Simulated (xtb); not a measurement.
hexafluoro-2-butyne (C4F6), SMILES FC(F)(F)C#CC(F)(F)F. All values are semi-empirical tight-binding results from xtb (GFN2-xTB unless named), good for trends rather than for accurate numbers. The structure is a stationary point at GFN2-xTB.

Optimised geometry:

Bond lengths (Å): F1–C2 1.335, C2–F3 1.335, C2–F4 1.335, C2–C5 1.467, C5–C6 1.198, C6–C7 1.467, C7–F8 1.335, C7–F9 1.335, C7–F10 1.335. Angles (°): F1–C2–F3 107.5, F1–C2–F4 107.5, F1–C2–C5 111.3, F3–C2–F4 107.5, F3–C2–C5 111.3, F4–C2–C5 111.3, C2–C5–C6 180.0, C5–C6–C7 180.0, C6–C7–F8 111.3, C6–C7–F9 111.3, C6–C7–F10 111.3, F8–C7–F9 107.5, F8–C7–F10 107.5, F9–C7–F10 107.5.
Charge 0, spin multiplicity 1.

Computed properties:
The point group as xtb finds it comes out as D3d and the orbital gap is 6.53 eV. The dipole moment is 0.00 D and the zero-point energy is 22.4 kcal/mol. The G − E(el) at 298.15 K (modified RRHO) comes out as 0.6 kcal/mol. The static polarisability (D4 model) comes out as 54.5 bohr³ and the solvation energy, GFN2-xTB/ALPB(water) is 1.1 kcal/mol. The solvation energy, GFN2-xTB/ALPB(methanol) comes out as -1.0 kcal/mol.

Computed IR lines (harmonic; lines under 4 % of the strongest left out, lines within 3 cm⁻¹ merged):
ν (cm⁻¹): 560 (w), 870 (w), 1072 (vs), 1216 (m) (against the strongest line: vs over 80 %, s over 45 %, m over 15 %, w over 4 %, vw less)

**Question.** Give the atomic charges and the Wiberg bond orders between heavy atoms. (Estimate from the structure and the level; the computed values follow.)

**Answer.** charges (e) F1 -0.18, C2 0.52, F3 -0.18, F4 -0.18, C5 0.01, C6 0.01, C7 0.52, F8 -0.18, F9 -0.18, F10 -0.18. Bond orders F1–C2 0.96, C2–F3 0.96, C2–F4 0.96, C2–C5 0.97, C5–C6 2.87, C6–C7 0.97, C7–F8 0.96, C7–F9 0.96, C7–F10 0.96.
